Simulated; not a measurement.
Program: an electronic-structure code.

Input file:

```yaml
accuracy: low
crystal:
  lattice:
    - [5.595575, 0.0, 0.0]
    - [0.0, 5.595575, 0.0]
    - [0.0, 0.0, 5.595575]
  atoms:
    - { symbol: O, position: [0.74669374, 0.4598183, 0.86622937] }
    - { symbol: H, position: [0.83504682, 0.48518407, 0.7156573] }
    - { symbol: H, position: [0.58881402, 0.46520259, 0.78948503] }
    - { symbol: O, position: [0.01481995, -0.10731447, -0.07003581] }
    - { symbol: H, position: [0.05083215, -0.28057147, -0.03615038] }
    - { symbol: H, position: [0.01153923, -0.11650041, -0.24339379] }
    - { symbol: O, position: [0.63415687, 0.67312712, 0.26206408] }
    - { symbol: H, position: [0.69499055, 0.60229281, 0.10590884] }
    - { symbol: H, position: [0.50453993, 0.75805292, 0.15853156] }
    - { symbol: O, position: [0.42487677, 0.10137949, 0.71803894] }
    - { symbol: H, position: [0.52104089, 0.08836432, 0.85594352] }
    - { symbol: H, position: [0.57314607, 0.15419332, 0.62413205] }
    - { symbol: O, position: [0.29916936, 0.37673331, 1.08382717] }
    - { symbol: H, position: [0.27639598, 0.2973206, 0.9497823] }
    - { symbol: H, position: [0.44540203, 0.33865036, 1.15710775] }
    - { symbol: O, position: [0.78461985, 0.06519594, 0.35830758] }
    - { symbol: H, position: [0.88977805, 0.10825157, 0.22901796] }
    - { symbol: H, position: [0.71171448, -0.09090927, 0.34222865] }
    - { symbol: "N", position: [0.13778533, 0.68619676, 0.47922431] }
    - { symbol: H, position: [0.09787401, 0.83280521, 0.36311469] }
    - { symbol: H, position: [0.29681879, 0.78025863, 0.51745037] }
    - { symbol: H, position: [0.1823874, 0.54752962, 0.35061774] }
basis:
  ecutwfc: 420.0
kpoints:
  mp_grid: { grid: [1, 1, 1] }
hamiltonian:
  xc: pbe
  dispersion: d3bj
scf:
  occupations: { method: fermi_dirac, width: 0.05 }
  lower_state_search: "off"
  max_iter: 72
md:
  timestep: 0.75
  n_steps: 25
  ensemble: nvt_langevin
  temperature: 1000.0
  initial_velocities: maxwell_boltzmann
  seed: 948870
  friction: 0.05
  masses: [{ species: H, mass: 2.014 }]
  temperature_schedule: [{ n_steps: 500, end_temperature: 100.0 }]
```

Launched with:

```bash
$ dft run input.yaml --threads 1 --pin off --max-ram 3072MiB --backend cpu --events-out ev --progress --plain --runs-dir out
```

Problem. What does the program answer?

Solution. The input was rejected before any iteration.

```
Error: invalid value for `md.temperature_schedule`: takes 500 steps (the sum of its n_steps), more than the run's md.n_steps: 25 — raise that, or shorten the schedule
```

The PBE-D3(BJ) dynamics run behind this (22 atoms in its input) lasted 0.07 s of wall time on one thread of Arm Neoverse V1, with a peak memory of 0.091 GiB. The host was shared, so the time is rough. The program was a development build.
